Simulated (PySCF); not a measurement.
Species: C2H6BBr3S.
Structure used (PBE0-D3(BJ)/def2-TZVP), in Å, numbered top down from 1:
```xyz
13
C2H6BBr3S angstrom
C      0.6463   -1.5033    0.2639
S      0.0413    0.0816    0.8323
C      1.1506    1.1918   -0.0263
B     -1.6787    0.3024   -0.0950
Br    -2.2196    2.1572    0.3839
Br    -1.4290    0.0461   -2.0542
Br    -2.8249   -1.0985    0.7322
H     -0.0311   -2.2572    0.6614
H      1.6496   -1.6503    0.6616
H      0.6378   -1.5269   -0.8256
H      0.8020    2.2026    0.1788
H      1.1120    0.9904   -1.0966
H      2.1541    1.0508    0.3733
```

Level: wB97X-D/pcSseg-2 in PySCF, non-relativistic, on one gas-phase PBE0-D3(BJ)/def2-TZVP geometry that isn't relaxed in the solvent. The solvent is an IEF-PCM continuum (Bondi radii, 1.10 Å for H, scaled by 1.2). Specific hydrogen bonds and non-electrostatic terms are outside this model. Spin–orbit coupling is left out although an atom past zinc is present.

Gas phase at wB97X-D/pcSseg-2: HOMO -9.26 eV, LUMO 1.44 eV, dipole 6.44 D.

Q: What does the continuum do to the energy, the frontier levels and the dipole at wB97X-D/pcSseg-2 in chloroform?

A: 
```json
{"solvent": "chloroform", "ε": "4.711", "E(solvent) − E(gas) (kcal/mol)": "-6.34", "polarisation term (kcal/mol)": "-7.57", "distortion of the solute (kcal/mol)": "1.23", "HOMO (eV)": "-9.44", "LUMO (eV)": "1.78", "dipole (D)": "8.11"}
```

The first energy column is the sum of the next two and covers electrostatics alone.

Q: Which radius a makes the point-dipole formula ΔE = −[(ε − 1)/(2ε + 1)]·μ²/a³ give the value in chloroform, with the gas-phase dipole?

A: μ = 2.535 au and |ΔE| = 0.01010 Eh give a = 3.23 Å; the farthest nucleus lies 3.12 Å from the centroid of the nuclei. The formula assumes a rigid point dipole at the centre of a sphere.

Q: Give the dipole vector in the frame of the coordinates (D, pointing from negative to positive charge), gas and chloroform.

A: Gas (6.29, -1.07, 0.93), solvent (7.91, -1.35, 1.16). Its length changes by +26 % and its direction by less than 1°.

The pairwise dispersion term of wB97X-D wasn't added to the energies; at a given geometry it leaves orbitals and properties as they are.

Timing: of two timed runs behind this (wB97X-D/pcSseg-2 NMR shielding; inputs of 13 atoms), the shorter took 5.6 min of wall time and the longer 6.7 min, on 2 threads of Intel Xeon at 2.5 GHz. The hosts were shared, so the times are rough.
